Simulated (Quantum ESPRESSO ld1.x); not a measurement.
Results of a calculation; reference values are marked as such.
Am XII, configuration [Hg] 5f2 6p2.

Code: ld1.x of Quantum ESPRESSO 7.5. Model: Dirac Kohn-Sham, PBEsol, spin-unpolarised, spherical densities, point nucleus; open shells fill j = l - 1/2 first.

Energy parts (eV):
part                    energy
total                  -829503
kinetic                1037830
electron-nucleus      -2146701
Hartree                 292822
exchange-correlation    -13454

Orbitals (lengths in bohr, moments of r in powers of bohr; <r^-3> diverges for s and p1/2; r(90%) holds 90 % of the orbital's charge):
orbital	occ.	eigenvalue (eV)	r(90%)	<r^2>	<r^-3>
1s1/2	2	-125475	0.0242	0.0002383	-
2s1/2	2	-23865.6	0.0852	0.003493	-
2p1/2	2	-23035.3	0.0737	0.002392	-
2p3/2	4	-18538.7	0.0878	0.003554	39710
3s1/2	2	-6218.73	0.207	0.02263	-
3p1/2	2	-5842.77	0.199	0.02028	-
3p3/2	4	-4797.81	0.226	0.02636	9990
3d3/2	4	-4212.85	0.201	0.01969	1784
3d5/2	6	-4004.91	0.209	0.02130	1347
4s1/2	2	-1744.15	0.435	0.1042	-
4p1/2	2	-1573.52	0.437	0.1035	-
4p3/2	4	-1296.21	0.489	0.1303	2687
4d3/2	4	-1027.75	0.494	0.1285	453.7
4d5/2	6	-977.310	0.510	0.1368	332.9
4f5/2	6	-624.037	0.511	0.1277	83.99
4f7/2	8	-610.502	0.518	0.1316	78.28
5s1/2	2	-526.086	0.878	0.4338	-
5p1/2	2	-457.866	0.915	0.4661	-
5p3/2	4	-388.134	1.02	0.5811	676.7
5d3/2	4	-287.590	1.13	0.6998	98.66
5d5/2	6	-276.781	1.17	0.7425	71.81
5f5/2	2	-164.123	1.50	1.156	12.10
5f7/2	0	-162.228	1.51	1.186	11.25
6s1/2	2	-204.122	1.72	1.705	-
6p1/2	2	-179.910	1.84	1.933	-
6p3/2	0	-161.995	2.02	2.330	177.9

The highest occupied level is 5f5/2 at -164.12 eV. For comparison, the ionisation energy in NIST's Atomic Spectra Database is 184 eV (theoretical). In exact Kohn-Sham theory the highest level is minus the ionisation energy; the functional's error, spin-orbit coupling or QED terms that a run lacks, the filling of open shells and the uncertainty of a tabulated value can all part the two. Summed over all electrons, <r^2> = 25.48 bohr^2, which gives a Langevin (diamagnetic) susceptibility term of -20.2 x 10^-6 cm^3/mol.

Beside tabulated values, note that spin-unpolarised runs miss the spin-polarisation part of the exchange energy of open shells.

The run behind this took 0.96 s (wall time) on one thread (processor not recorded).
